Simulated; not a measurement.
Molecule: C$_{3}$H$_{6}$O$_{2}$ (charge 0, singlet). 
Structure (B3LYP-D3(BJ)/def2-TZVP minimum search):
```
C
H 1 1.0935
H 1 1.0935 2 105.43
C 1 1.5070 2 107.32 3 -114.19
O 4 1.2029 1 126.18 2 -123.55
O 4 1.3557 5 122.34 1 -180.00
H 6 0.9700 4 106.89 5 0.00
C 1 1.5211 2 111.58 3 121.31
H 8 1.0897 1 111.03 2 -179.08
H 8 1.0897 9 107.47 1 121.61
H 8 1.0904 9 108.45 10 117.05
```
Charge 0, spin multiplicity 1.

Computed values are from the program. Valence correlation only, unless marked. Open shells are spin-unrestricted. Spin-orbit coupling is left out. No relativistic terms. CBS(X,Y): correlation extrapolated as X^-3; Hartree-Fock from the larger set. [CCSD(T)-MP2]/basis is that difference in the basis named.

Question: What is the atomisation energy De at RI-MP2/CBS(aug-cc-pVTZ,aug-cc-pVQZ)+[CCSD(T)-MP2]/aug-cc-pVTZ?

Answer: 1097.1 kcal/mol.

Question: What is the total energy at RI-MP2/CBS(aug-cc-pVTZ,aug-cc-pVQZ)+[CCSD(T)-MP2]/aug-cc-pVTZ?

Answer: -268.1341 Eh.

Question: What is the dipole moment at CCSD(T)/aug-cc-pVDZ?

Answer: 1.53 D.

Question: What is the T1 diagnostic at CCSD/aug-cc-pVTZ?

Answer: 0.014.
